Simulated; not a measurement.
Fractional charge and spin in the 6p shell of uranium: the spin-up occupation runs from 2 to 3 and the spin-down occupation from 2 to 3; the fullest corner is U3+, [Hg] 5f(up 1.5, down 1.5) 6p(up 3, down 3). All-electron calculation, scalar-relativistic Kohn-Sham, BLYP, spin-polarised, spherical densities, finite nucleus; Fermi nuclear charge, rms radius of each element as measured or else 0.836 A^(1/3) + 0.57 fm. Program: a radial shooting solver on a logarithmic mesh with Libxc functionals. Energy (eV) minus the two flat planes that join the four corners (they meet along the diagonal where the two added fractions sum to one electron); zero is where a piecewise linear energy would lie.

down \ up,2,2.5,3
2,0.000,-1.494,0.000
2.5,-1.494,0.188,-1.424
3,0.000,-1.424,0.000

Corners above the fullest one (they belong to U4+ and the next ion): (up 3, down 2) 50.927 eV, (up 2, down 3) 50.927 eV, (up 2, down 2) 114.28 eV. With half an added electron in each spin the energy lies 0.188 eV from the planes, and with half an added electron in spin up alone -1.494 eV. The planes are only a guide here: the flat-plane condition holds for ground states with one frontier orbital, while this shell lies below other occupied shells, so the corners above the fullest one are inner-hole states and not the ground states of those ions.

Time and hardware: 6 timed runs behind this took 0.31 to 0.33 s of wall time each (median 0.33 s), on one thread (processor not recorded).
